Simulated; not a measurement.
XC4: binding per atom (eV) at several levels, gas phase, relaxed structures. Clusters are the lowest isomers that short searches found in that spin, judged at the geometry's level. Binding counts from free atoms in the multiplicity of their measured ground term, without zero-point energy. Singlets are spin-restricted. The structures are stationary points that may keep the symmetry of their start. Correlated methods freeze inner cores and use unrestricted references for open shells. Remarks come from the PBE and PBE0 runs and from stability tests at other levels; not every state was tested.

```csv
species,state,geometry,PBE-D4/def2-SVP,r2SCAN-D4/def2-TZVP,r2SCAN-D4/def2-TZVPD,PBE0-D4/def2-SVP,PBE0-D4/def2-TZVPD,RPA@PBE/def2-TZVP
KC4,doublet,r2SCAN-D4/def2-SVP,4.96,4.69,4.69,4.74,4.70,4.14
SiC4,singlet,r2SCAN-D4/def2-SVP,5.53,5.16,5.16,5.23,5.17,4.55
BeC4,singlet,PBE0-D4/def2-TZVP,5.18,4.87,4.88,4.92,4.90,4.17
```

Estimate the rows for BC4 (doublet, r2SCAN-D4/def2-SVP geometry).


```
species    state            geometry  PBE-D4/def2-SVP  r2SCAN-D4/def2-TZVP  r2SCAN-D4/def2-TZVPD  PBE0-D4/def2-SVP  PBE0-D4/def2-TZVPD  RPA@PBE/def2-TZVP                              remarks
    BC4  doublet  r2SCAN-D4/def2-SVP             5.53                 5.16                  5.16              5.24                5.15               4.43  spin-contaminated (⟨S²⟩ up to 0.86)
```

Cost: 54 timed runs behind this (inputs of 5 atoms) needed 0.25 s to 2.8 min of wall time each (median 2.6 s), on 2 to 4 threads of various Arm Neoverse and Intel Xeon processors. Among them: PBE-D4/def2-SVP single point (4 runs), 0.25 to 4.3 s each; r2SCAN-D4/def2-TZVP single point (14 runs), 0.9 to 22 s each. This isn't a like-for-like benchmark. The hosts were shared with other jobs. The program was a development build.
